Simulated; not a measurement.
Consider the cleavage of the Si–Si bond: `[SiH3][SiH2][SiH]1[CH2][AlH]1` + `O[SiH](S)Cl` → `[SiH3]O[SiH](S)Cl` + `[SiH3][SiH]1[CH2][AlH]1`.

Isolated molecules relaxed with PBE0-D4/def2-TZVP; ΔE leaves out vibrations. CCSD(T)/CBS is the MP2 limit (def2-TZVPP, def2-QZVPP) plus CCSD(T) − MP2 in def2-TZVPP, frozen cores. DFT in def2-TZVPP. Each species was taken in one conformer, which may not be the lowest.

```tsv
level	ΔE (kJ/mol)
PBE-D4	-66.6
PBE0-D4	-75.1
PBE0	-74.2
CCSD/def2-TZVPP	-97.8
CCSD(T)/def2-TZVPP	-93.5
HF/def2-QZVPP	-124.5
SCS-MP2/def2-QZVPP	-105.8
CCSD/CBS(def2)	-97.3
```

(1) What does CCSD(T)/CBS give? (Best estimate.)

Largest T1 diagnostic among the species: 0.014.

Results:

(1) The program gave: -93.1 kJ/mol. The listed levels differ from it by 26.5, 18.0, 18.9, -4.7, -0.4, -31.4, -12.7, -4.2 kJ/mol.

From PBE to PBE0 (25 % exact exchange), in def2-TZVPP and without D4, ΔE moves by −8.5 kJ/mol. In def2-TZVPP, CCSD(T) changes the Hartree–Fock value by +28.2 kJ/mol (the triples alone add +4.3 kJ/mol) and MP2 changes it by +22.6 kJ/mol.

CCSD(T)/CBS has its own doubt, a few kJ/mol and more with outer-core shells, so smaller differences from it don't rank the levels.

Wall times of runs on species here (7 to 14 atoms): PBE-D4/def2-TZVPP single point (4 runs), 3.1 to 3.9 s each; CCSD(T)/def2-TZVPP single point (4 runs), 72 s to 10 min each. They ran on 2 to 4 threads of various AMD EPYC and Arm Neoverse processors. The hosts were shared, so the times are rough. The program was a development build.
